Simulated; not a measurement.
Values are calculated unless marked as measured or tabulated.
Species: Rn23+. Configuration: [Kr] 4d10 4f14 5s2 5p1.

Level of theory: non-relativistic Kohn-Sham, TPSS, spin-polarised, spherical densities, point nucleus; open shells are filled with parallel spins first (spin-orbit coupling, left out, can overturn this in heavy ions); meta-GGA in the generalised Kohn-Sham scheme; relativity is left out, which matters for an element this heavy (a radial shooting solver on a logarithmic mesh with Libxc functionals).

Energy parts (eV):
total: -589499.29
kinetic: 589395.36
electron-nucleus: -1364639.17
Hartree: 195799.72
exchange-correlation: -10055.21

Orbitals (lengths in bohr, moments of r in powers of bohr; r(90%) holds 90 % of the orbital's charge):
orbital  occ.  eigenvalue (eV)  r(90%)
1s up       1        -87888.94  0.0312
1s down     1        -87888.70  0.0312
2s up       1        -15456.52   0.113
2s down     1        -15456.43   0.113
2p up       3        -14931.68   0.100
2p down     3        -14931.49   0.100
3s up       1        -4189.380   0.269
3s down     1        -4189.259   0.269
3p up       3        -3937.363   0.261
3p down     3        -3937.191   0.261
3d up       5        -3469.131   0.235
3d down     5        -3468.951   0.235
4s up       1        -1394.049   0.565
4s down     1        -1393.736   0.565
4p up       3        -1280.321   0.572
4p down     3        -1279.967   0.572
4d up       5        -1070.102   0.584
4d down     5        -1069.699   0.584
4f up       7        -782.5498   0.597
4f down     7        -782.0941   0.596
5s up       1        -644.1406    1.07
5s down     1        -640.9117    1.07
5p up       1        -597.5183    1.11
5p down     0        -594.3312    1.11
5d up       0        -514.3383    1.19
5d down     0        -511.3265    1.19
6s up       0        -376.1821    1.76
6s down     0        -375.0520    1.76

The highest occupied level is 5p up at -597.52 eV. The electron density at the nucleus is 4.583e+05 e/bohr^3. Summed over all electrons, <r^2> = 8.290 bohr^2, which gives a Langevin (diamagnetic) susceptibility term of -6.57 x 10^-6 cm^3/mol.

The run behind this took 0.31 s of wall time on one thread (processor not recorded).
